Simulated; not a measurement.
Reactions of C$_{2}$H$_{6}$MgO$_{2}$ (`C[O][Mg][O]C`).

Gas-phase electronic energies from the program, PBE0-D4/def2-TZVP geometries. CCSD(T)/CBS adds triple-zeta CCSD(T) − MP2 to the extrapolated MP2 energy (def2 sets, frozen cores). This one scheme is used for every species, atoms too. Open shells (•) are unrestricted, without spin–orbit coupling. Spin–orbit coupling would lower the free atoms: a little for C, O. def2 core potentials past Kr. For Br, Ge, Mg, Sn outer-core shells are correlated without core-valence functions, so the limit isn't a true one: a few kJ/mol of doubt a bond, and 10 to 20 or more in all where bonds break to atoms. Scalar relativity is left out up to krypton. One conformer a species, not always the lowest.

Problem. Order these by ΔE at CCSD(T)/CBS, lowest first. (Best estimate.)
A. `C[O][Mg][O]C` → `C[O][Mg]`• + `C[O]`•
B. `C[O][Mg][O]C` + `CC(C)[O][Ge][F]` → `CC(C)(C)[O][Ge][F]` + `C[O][Mg][OH]`
C. `C[O][Mg][O]C` → 2 C• + 6 H• + Mg (atom) + 2 O•
D. `C[O][Mg][O]C` + H₂ → `C[O][MgH]` + CH₃OH
E. `C[O][Mg][O]C` + `N=CO` → `COC=N` + `C[O][Mg][OH]`
F. `C[O][Mg][O]C` + `NB1C[SiH2]1` → `C[O][Mg][NH2]` + `COB1C[SiH2]1`
G. `C[O][Mg][O]C` + HBr → `C[O][Mg][Br]` + CH₃OH
H. `C[O][Mg][O]C` + `[OH][SnH]([Cl])[Cl]` → `C[O][SnH]([Cl])[Cl]` + `C[O][Mg][OH]`

Solution. G (-92.7 kJ/mol), B (-76.8 kJ/mol), E (-15.9 kJ/mol), H (-4.4 kJ/mol), F (+55.1 kJ/mol), D (+97.4 kJ/mol), A (+428.0 kJ/mol), C (+4035.4 kJ/mol).

Largest T1 diagnostic: 0.019, for `C[O]`•.

Wall times of runs on species here (2 to 16 atoms): PBE0-D4/def2-TZVP relaxation (18 runs), 0.15 to 55 s each on 2 to 4 threads, plus one NVIDIA H100 GPU for 2 of the runs; PBE0-D4/def2-TZVP vibrational analysis (15 runs), 0.15 s to 3.1 min each on 2 to 4 threads, plus one NVIDIA H100 GPU for one of the runs. They ran on various AMD EPYC, Arm Neoverse and Intel Xeon processors (where recorded). Some hosts and some GPUs were shared, and the program was a development build.
